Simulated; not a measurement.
Reactions of CH₇AlClNSi (`C[SiH](Cl)[NH][AlH2]`).

Computed with an electronic-structure code on PBE0-D4/def2-TZVP structures; ΔE is electronic, products minus reactants. CCSD(T)/CBS adds triple-zeta CCSD(T) − MP2 to the extrapolated MP2 energy (def2 sets, frozen cores). This one scheme is used for every species. DFT in def2-TZVPP. Triplets are unrestricted, without spin–orbit coupling. Each species was taken in one conformer, which may not be the lowest.

```json
{"reaction": "`C[SiH](Cl)[NH][AlH2]` → `[CH3][AlH][NH][SiH2]Cl`", "CCSD(T)/CBS(def2) (kcal/mol)": "?"}
{"reaction": "`C[SiH](Cl)[NH][AlH2]` + `C=C(C)S[SiH3]` → `C[SiH](C)[NH][AlH2]` + `C=C(Cl)S[SiH3]`", "CCSD(T)/CBS(def2) (kcal/mol)": "35.2"}
{"reaction": "`C[SiH](Cl)[NH][AlH2]` + CH₃OH → `CO[SiH](C)Cl` + `[NH2][AlH2]`", "CCSD(T)/CBS(def2) (kcal/mol)": "-8.7"}
{"reaction": "`C[SiH](Cl)[NH][AlH2]` + H₂ → `C[SiH2][NH][AlH2]` + HCl", "CCSD(T)/CBS(def2) (kcal/mol)": "?"}
{"reaction": "`C[SiH](Cl)[NH][AlH2]` + `O[SiH](O)[SiH3]` → `O[SiH]([SiH3])[O][AlH2]` + `C[SiH](N)Cl`", "CCSD(T)/CBS(def2) (kcal/mol)": "-13.4"}
{"reaction": "`C[SiH](Cl)[NH][AlH2]` + `BN` → `BN[SiH](C)Cl` + `[NH2][AlH2]`", "CCSD(T)/CBS(def2) (kcal/mol)": "4.2"}
{"reaction": "`C[SiH](Cl)[NH][AlH2]` → `C[Si]Cl` + `[NH2][AlH2]`", "CCSD(T)/CBS(def2) (kcal/mol)": "63.2"}
{"reaction": "`C[SiH](Cl)[NH][AlH2]` → `[NH2][AlH][CH]([SiH3])Cl`", "CCSD(T)/CBS(def2) (kcal/mol)": "57.4"}
{"reaction": "`C[SiH](Cl)[NH][AlH2]` → `[CH2]` (triplet) + `[AlH2][NH][SiH2]Cl`", "CCSD(T)/CBS(def2) (kcal/mol)": "116.4"}
{"reaction": "`C[SiH](Cl)[NH][AlH2]` + `N[SiH2]O[SiH3]` → `[AlH2][NH][SiH2]O[SiH3]` + `C[SiH](N)Cl`", "CCSD(T)/CBS(def2) (kcal/mol)": "?"}
```

**Question.** Fill in the missing values. (An estimate is asked.)

**Answer.** The program gave: `C[SiH](Cl)[NH][AlH2]` → `[CH3][AlH][NH][SiH2]Cl`: +1.4 kcal/mol; `C[SiH](Cl)[NH][AlH2]` + H₂ → `C[SiH2][NH][AlH2]` + HCl: +23.6 kcal/mol; `C[SiH](Cl)[NH][AlH2]` + `N[SiH2]O[SiH3]` → `[AlH2][NH][SiH2]O[SiH3]` + `C[SiH](N)Cl`: -0.1 kcal/mol.

Largest T1 diagnostic: 0.013, for `O[SiH]([SiH3])[O][AlH2]`.

Wall times of runs on species here (2 to 15 atoms): PBE0-D4/def2-TZVPP single point (22 runs), 0.05 to 5.5 s each on 2 to 4 threads; PBE0-D4/def2-TZVP vibrational analysis (14 runs), 0.15 s to 3.4 min each on 2 to 4 threads, plus one NVIDIA H100 GPU for 2 of the runs. They ran on various AMD EPYC and Arm Neoverse processors (where recorded). Some hosts and some GPUs were shared, so the times are rough. The program was a development build.
